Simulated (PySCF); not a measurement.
BeBrCl (SMILES [Cl][Be][Br]), singlet, at a GFN2-xTB geometry (such geometries of metal compounds can be far from the true shape), with bond 3-1 at 2.4 times its length.

PySCF was given this input:
```python
from pyscf import gto, scf, mcscf
import numpy

mol = gto.Mole()
mol.atom = '''
    Be   -0.00000000   -0.00000000   -0.68251930
    Cl   -0.00000000   -0.00000000   -2.43903866
    Br    0.00000000    0.00000000    3.98595453
'''
mol.basis = 'def2-svp'
mol.verbose = 4
mol.build()

mf = scf.RHF(mol)
mf.kernel()
mc = mcscf.CASSCF(mf, 6, 4)
mc.fix_spin_(ss=0.0)
mc.kernel()
occ = numpy.linalg.eigvalsh(mc.fcisolver.make_rdm1(mc.ci, mc.ncas, mc.nelecas))[::-1]
ss = mc.fcisolver.spin_square(mc.ci, mc.ncas, mc.nelecas)[0]
print('natural occupations', occ.round(4), ' <S^2>', round(ss, 4))
```

Give the total energy at the level CASSCF(4,6)/def2-SVP (PySCF).

-3046.0945 Eh

What is the computed SCF-reference Mulliken (on the basis functions themselves) charges in atom order (CASSCF(4,6)/def2-SVP)?

Be1 0.72, Cl2 -0.21, Br3 -0.51

Give the SCF-reference dipole moment at the level CASSCF(4,6)/def2-SVP.

10.36 D

Estimate the SCF-reference HOMO-LUMO gap that CASSCF(4,6)/def2-SVP returns for this input.

4.54 eV

What nuclear repulsion energy does CASSCF(4,6)/def2-SVP give?

85.3607 Eh

Predict the natural occupations of the active orbitals from CASSCF(4,6)/def2-SVP.

1.98, 1.21, 0.79, 0.01, 0.00, 0.00

Roughly what does it cost on one core?

around 16 core-seconds (rough).
